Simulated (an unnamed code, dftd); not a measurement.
System: C₃H₉N, charge 0, singlet. C3H9N (SMILES CC(C)N).
B3LYP-D3(BJ)/def2-TZVP minimum from the unnamed code:
```xyz
13

C     -0.5504     1.2072     0.5695
C     -0.0176     0.1110    -0.3451
C      1.4210    -0.2554    -0.0014
N     -0.8594    -1.0820    -0.1956
H      0.0508     2.1139     0.4812
H     -0.5311     0.8728     1.6086
H     -1.5818     1.4641     0.3156
H     -0.0303     0.4966    -1.3771
H      1.7951    -1.0413    -0.6623
H      1.4813    -0.6202     1.0259
H      2.0784     0.6096    -0.1059
H     -0.5446    -1.8225    -0.8123
H     -1.8207    -0.8757    -0.4428
```
Charge 0, spin multiplicity 1.

Wanted: enthalpy of formation at 298 K (by atomisation, with harmonic B3LYP-D3(BJ) thermal terms and the atoms' measured values of the G2/97 table; no spin-orbit terms), in kcal/mol. Open shells are spin-unrestricted; no spin-orbit coupling. Cores are frozen in correlated methods. Rows without X2C or -DK are non-relativistic. CBS(X,Y): correlation extrapolated as X^-3, Hartree-Fock from the larger set. A bracket is a step between two methods taken in the basis named. The functionals are non-relativistic, so their misses hold any scalar relativity. Double hybrids freeze cores in their MP2 part. '+ core + X2C': CCSD(T) terms for core correlation (cc-pwCVTZ) and scalar relativity (cc-pVTZ-DK). Where a partner has so few electrons that a lower coupled-cluster level is exact, that level stands in.

Measured: -20.0 kcal/mol, -83.7 kJ/mol (CRC Handbook, as tabulated in the package chemicals); atomic spin-orbit terms, which the calculations lack, would raise the computed values.

| level | program | enthalpy of formation at 298 K (kcal/mol) | error against that value |
|---|---|---|---|
| r2SCANh-D4/def2-TZVPD | unnamed code + dftd4 | -11.6 | 8.4 |
| r2SCANh/def2-TZVPD | unnamed code | -10.3 | 9.7 |
| CAM-B3LYP-D3(BJ)/def2-TZVPD | unnamed code + dftd3 | -25.6 | -5.6 |
| B2PLYP-D4/def2-TZVPD | unnamed code + dftd4 | -7.5 | 12.5 |
| CCSD/CBS(cc-pVTZ,cc-pVQZ) | unnamed code | -2.7 | 17.3 |
| CCSD(T)/cc-pVDZ | unnamed code | 66.1 | 86.1 |
| CCSD(T)/cc-pVTZ | unnamed code | 8.6 | 28.6 |
| CCSDT(Q)/cc-pVDZ | unnamed code | 65.5 | 85.5 |
| CCSD(T)/CBS(cc-pVTZ,cc-pVQZ) + [CCSDT(Q) - CCSD(T)]/cc-pVDZ + core + X2C | unnamed code | -21.8 | -1.8 |
